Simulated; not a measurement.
Reactions of CH8BNSi (`CB[SiH2]N`).

Program: an electronic-structure code. Geometries: PBE0-D4/def2-TZVP. ΔE: electronic, gas phase. CCSD(T)/CBS is the MP2 limit (def2-TZVPP, def2-QZVPP) plus CCSD(T) − MP2 in def2-TZVPP, frozen cores. This one scheme is used for every species. For Ga outer-core shells are correlated without core-valence functions, which leaves a few kJ/mol of doubt a bond. Scalar relativity is left out up to krypton. Each species was taken in one conformer, which may not be the lowest. Close contacts that the SMILES don't draw, and that count in the energies: S···Al 2.50 Å in `N[SiH2][AlH][SiH2]S`.

Task: Order these by ΔE at CCSD(T)/CBS, lowest first. (An estimate is asked.)
A. `CB[SiH2]N` + HCl → `CB[SiH2]Cl` + NH₃
B. `CB[SiH2]N` + CH₃SH → `CB[SiH2]SC` + NH₃
C. `CB[SiH2]N` + silanol → `N[SiH2]O[SiH3]` + `BC`
D. `CB[SiH2]N` + H–F → `N[SiH2]BF` + CH₄
E. `CB[SiH2]N` + `O[SiH2]F` → `CBO[SiH2]F` + `N[SiH3]`
F. `CB[SiH2]N` + `[AlH2][SiH2]S` → `N[SiH2][AlH][SiH2]S` + `BC`
G. `CB[SiH2]N` + `C[NH][GaH2]` → `C[N](C)[GaH2]` + `B[SiH2]N`
H. `CB[SiH2]N` + `N[SiH](O)S` → `N[SiH2]S[SiH](N)O` + `BC`

Result: E (-38.9 kcal/mol), C (-36.1 kcal/mol), D (-31.6 kcal/mol), H (-27.0 kcal/mol), A (-13.5 kcal/mol), F (-9.4 kcal/mol), B (-5.7 kcal/mol), G (+18.0 kcal/mol).

Largest T1 diagnostic: 0.015, for `C[N](C)[GaH2]`.

Wall times of runs on species here: PBE0-D4/def2-TZVP vibrational analysis (20 runs), 1.2 s to 4.3 min each. They ran on 2 to 4 threads of various AMD EPYC, Arm Neoverse and Intel Xeon processors (where recorded). Some shared hosts; development build.
